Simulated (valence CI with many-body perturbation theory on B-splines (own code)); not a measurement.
# Hyperfine factors and g values of Mc XCIV

Computed by relativistic CI+MBPT: four valence electrons over a frozen Dirac-Fock core [Ar], a basis of 7 s, 7 p, 8 d, 6 f, 4 g, 1 h functions for each j, with the one-electron correlation potential Σ1, the two-electron term Σ2, the three-electron term Σ3, Breit, model QED; selected CI, second order for the rest, scaled by the run's own slope (own B-spline code, finite nucleus).

The last digits are not significant, and no measured levels were compared; by estimate large intervals hold to a few tenths of a per cent, small ones and those within an open d or f shell to about a per cent. Excitations out of the core, of the other parity, are not computed and may begin above about 443 eV (a cautious bound); beyond it only levels of the ground parity were kept, without lifetimes. Only levels of the ground parity were solved; by the run's estimate the other parity begins above the list, which can be wrong where configurations are misplaced. The start configuration was taken from a lighter ion of the sequence.

A/g_I is the dipole constant over the nuclear g factor μ/I (μ in nuclear magnetons, uniformly magnetised nucleus), B/Q the quadrupole constant per barn. Both hold the static response of the core; the bare values leave it out. Large factors of s and p1/2 electrons are usually good to 5 to 10 %; those of open d and f shells near neutrality can be off by tens of per cent, and small factors of p3/2, d and f electrons come from cancelling terms and can be off by a factor of two or in sign, in half-filled shells by more. B is blank for J = 1/2, where it vanishes, and for nearly pure S terms. Energies count from the lowest level. Levels with J = 0 are left out.

Levels are named by their leading jj configuration (3d3/2^4 stands for four electrons in 3d with j = 3/2), which in mixed levels can hold well under half, so a name can repeat and another be missing.

```
              Level  E (× 10³ cm⁻¹)      g  A/g_I (MHz)  A/g_I bare  B/Q (MHz/b)  B/Q bare
(3d3/2^3 3d5/2) J=1          4467.7  1.471       -83200      -74800        74800     73300
(3d3/2^3 3d5/2) J=4          4591.2  1.021       316000      321000       -32000    -36800
(3d3/2^3 3d5/2) J=2          4687.7  1.137       212000      218000       414000    412000
(3d3/2^3 3d5/2) J=3          4724.9  1.056       286000      292000       319000    316000
```

Timing: the calculation behind this took 15 s of wall time on one thread of Intel Xeon at 2.3 GHz. The host was shared with other jobs, which can slow a run.
